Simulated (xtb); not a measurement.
C$_{2}$H$_{6}$O$_{2}$, charge +1, doublet, geometry from GFN2-xTB (a state made from the parent by changing its charge; the spin is typed, not shown lowest); GFN1-xTB in xtb.

The xtb input:
```
$ xtb coord --gfn 1 --chrg 1 --uhf 1 --json

# file coord
$coord
      2.3703121075      -0.5443802644       0.9051454222  o
      1.2264672148       1.2414013991      -0.6041654731  c
     -1.5823115636       0.6292768909      -0.7914549443  c
     -2.3338911135      -1.4382676811       0.4990024789  o
      4.1679345682      -0.2756271377       1.1116296543  h
      1.4945955414       3.1803608230       0.1426457120  h
      2.0799465232       1.3079872786      -2.5163168076  h
     -2.7693021162       2.2637625078      -0.1873362419  h
     -2.1944317822       0.4249136497      -2.7986902865  h
     -0.9350446690      -2.2642832407       1.3886072848  h
$end
```

The log (banner, timings and long lists left out):

```
   ID    Z sym.   atoms
    1    8 o      1, 4
    2    6 c      2, 3
    3    1 h      5-10

           -------------------------------------------------
          |                Calculation Setup                |
           -------------------------------------------------

           -------------------------------------------------
          |                 G F N 1 - x T B                 |
           -------------------------------------------------

          ...................................................
          :                      SETUP                      :
          :.................................................:
          :  # basis functions                  28          :
          :  # atomic orbitals                  28          :
          :  # shells                           20          :
          :  # electrons                        25          :
          :  # halogen bonds                     0          :
          :  max. iterations                   250          :
          :  Hamiltonian                  GFN1-xTB          :
          :  restarted?                      false          :
          :  GBSA solvation                  false          :
          :  PC potential                    false          :
          :  electronic temp.          300.0000000     K    :
          :  accuracy                    1.0000000          :
          :  -> integral cutoff          0.2500000E+02      :
          :  -> integral neglect         0.1000000E-07      :
          :  -> SCF convergence          0.1000000E-05 Eh   :
          :  -> wf. convergence          0.2000000E-04 e    :
          :  Broyden damping             0.4000000          :
          :  net charge                          1          :
          :  unpaired electrons                  1          :
          ...................................................

 iter      E             dE          RMSdq      gap      omega  full diag
   1    -16.3702671 -0.163703E+02  0.644E+00    8.73       0.0  T
   2    -16.4067085 -0.364414E-01  0.385E+00    8.57       1.0  T
   3    -16.4049659  0.174257E-02  0.997E-01    8.79       1.0  T
   4    -16.4025474  0.241846E-02  0.466E-01    8.61       1.0  T
   5    -16.4075544 -0.500695E-02  0.871E-02    8.71       1.0  T
   6    -16.4076954 -0.141022E-03  0.107E-02    8.69       3.0  T
   7    -16.4076958 -0.419653E-06  0.526E-03    8.69       6.0  T
   8    -16.4076961 -0.292471E-06  0.267E-03    8.69      11.9  T
   9    -16.4076963 -0.147690E-06  0.178E-04    8.69     177.4  T
  10    -16.4076963 -0.166374E-09  0.553E-05    8.69     571.5  T

   *** convergence criteria satisfied after 10 iterations ***

         :::::::::::::::::::::::::::::::::::::::::::::::::::::
         ::                     SUMMARY                     ::
         :::::::::::::::::::::::::::::::::::::::::::::::::::::
         :: total energy             -16.284852983056 Eh    ::
         :: gradient norm              0.015251101343 Eh/a0 ::
         :: HOMO-LUMO gap              8.693713711843 eV    ::
         ::.................................................::
         :: SCC energy               -16.407696273049 Eh    ::
         :: -> electrostatic           0.179491259038 Eh    ::
         :: repulsion energy           0.125106386438 Eh    ::
         :: dispersion energy         -0.002263096445 Eh    ::
         :: halogen bond corr.         0.000000000000 Eh    ::
         :: add. restraining           0.000000000000 Eh    ::
         :: total charge               1.000000000000 e     ::
         :::::::::::::::::::::::::::::::::::::::::::::::::::::

           -------------------------------------------------
          |                Property Printout                |
           -------------------------------------------------

    * Orbital Energies and Occupations

         #    Occupation            Energy/Eh            Energy/eV
      -------------------------------------------------------------
[...]
         2        2.0000           -1.0327764             -28.1033
         3        2.0000           -0.9324496             -25.3732
         4        2.0000           -0.9110584             -24.7912
         5        2.0000           -0.8701929             -23.6792
         6        2.0000           -0.8558403             -23.2886
         7        2.0000           -0.8523600             -23.1939
         8        2.0000           -0.8181462             -22.2629
         9        2.0000           -0.8146413             -22.1675
        10        2.0000           -0.7782924             -21.1784
        11        2.0000           -0.7334247             -19.9575
        12        2.0000           -0.7221704             -19.6513
        13        1.0000           -0.6875720             -18.7098 (HOMO)
        14                         -0.3680839             -10.0161 (LUMO)
        15                         -0.3567319              -9.7072
        16                         -0.3312392              -9.0135
        17                         -0.3244673              -8.8292
        18                         -0.2949321              -8.0255
        19                         -0.2896843              -7.8827
        20                         -0.1577919              -4.2937
        21                         -0.1162094              -3.1622
        22                         -0.1035981              -2.8190
        23                          0.0016763               0.0456
        24                          0.0313487               0.8530
       ...                                ...                  ...
        28                          0.1924538               5.2369
      -------------------------------------------------------------
                  HL-Gap            0.3194881 Eh            8.6937 eV
             Fermi-level           -0.6163496 Eh          -16.7717 eV

  Mulliken/CM5 charges         n(s)   n(p)   n(d)
     1o    -0.48112 -0.70754   1.693  4.788  0.000
     2c     0.20337  0.12467   1.014  2.782  0.000
     3c     0.23114  0.15693   1.016  2.753  0.000
     4o    -0.40210 -0.61556   1.694  4.708  0.000
     5h     0.42146  0.59119   0.579  0.000  0.000
     6h     0.13202  0.19249   0.868  0.000  0.000
     7h     0.13202  0.19249   0.868  0.000  0.000
     8h     0.16786  0.22912   0.832  0.000  0.000
     9h     0.16786  0.22912   0.832  0.000  0.000
    10h     0.42748  0.60709   0.573  0.000  0.000

Wiberg/Mayer (AO) data.
largest (>0.10) Wiberg bond orders for each atom

 ---------------------------------------------------------------------------
     #   Z sym  total        # sym  WBO       # sym  WBO       # sym  WBO
 ---------------------------------------------------------------------------
     1   8 o    2.106 --     2 c    1.042     5 h    0.813
     2   6 c    3.916 --     1 o    1.042     3 c    1.033     7 h    0.863
                             6 h    0.863
     3   6 c    3.904 --     4 o    1.123     2 c    1.033     9 h    0.822
                             8 h    0.822
     4   8 o    2.204 --     3 c    1.123    10 h    0.790
     5   1 h    0.828 --     1 o    0.813
     6   1 h    0.983 --     2 c    0.863
     7   1 h    0.983 --     2 c    0.863
     8   1 h    0.968 --     3 c    0.822
     9   1 h    0.968 --     3 c    0.822
    10   1 h    0.829 --     4 o    0.790
 ---------------------------------------------------------------------------

Topologies differ in total number of bonds
Writing topology from bond orders to xtbtopo.mol

 dipole moment from electron density (au)
     X       Y       Z
   1.0943   1.3435  -0.7051  total (Debye):    4.755

           -------------------------------------------------
          | TOTAL ENERGY              -16.284852983056 Eh   |
          | GRADIENT NORM               0.015251101343 Eh/α |
          | HOMO-LUMO GAP               8.693713711843 eV   |
           -------------------------------------------------

normal termination of xtb
```
